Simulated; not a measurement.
Results of a calculation; reference values are marked as such.
Species: Zr+. Configuration: [Ar] 3d10 4s2 4p(1/2: 2, 3/2: 3) 4d(3/2: 2, 5/2: 0) 5s2 (not the ground configuration).

Level of theory: Dirac Kohn-Sham, PBE, spin-unpolarised, spherical densities, finite nucleus; Fermi nuclear charge, rms radius 4.2694 fm (a radial shooting solver on a logarithmic mesh with Libxc functionals).

Energy parts (eV):
part                       energy
total                  -97894.250
kinetic                101166.961
electron-nucleus      -235775.552
Hartree                 39806.025
exchange-correlation    -3091.685

Orbitals (lengths in bohr, moments of r in powers of bohr; <r^-3> diverges for s and p1/2; r(max) is where P^2 peaks; r(90%) holds 90 % of the orbital's charge):
orbital	occ.	eigenvalue (eV)	r(max)	<r^2>	r(90%)	<r^-3>
1s1/2	2	-17830.87	0.02414	0.001853	0.0664	-
2s1/2	2	-2481.871	0.1371	0.03111	0.251	-
2p1/2	2	-2273.106	0.1070	0.02360	0.227	-
2p3/2	4	-2187.237	0.1106	0.02498	0.233	2035
3s1/2	2	-417.9255	0.4083	0.2408	0.678	-
3p1/2	2	-340.1863	0.3962	0.2413	0.689	-
3p3/2	4	-326.5094	0.4053	0.2523	0.705	328.0
3d3/2	4	-189.4584	0.3458	0.2451	0.724	46.50
3d5/2	6	-186.9585	0.3485	0.2488	0.729	44.53
4s1/2	2	-66.3077	1.072	1.627	1.74	-
4p1/2	2	-45.1108	1.152	1.996	1.95	-
4p3/2	3	-43.2495	1.176	2.084	2.00	44.79
4d3/2	2	-13.2947	1.497	4.459	3.05	3.332
4d5/2	0	-13.1207	1.508	4.532	3.08	3.178
5s1/2	2	-11.3695	2.865	11.76	4.69	-

The highest occupied level is 5s1/2 at -11.370 eV. The configuration is held as typed, so some empty levels lie below it. Summed over all electrons, <r^2> = 50.59 bohr^2, which gives a Langevin (diamagnetic) susceptibility term of -40.1 x 10^-6 cm^3/mol.

Cost: the run behind this took 0.13 s of wall time on one thread (processor not recorded).
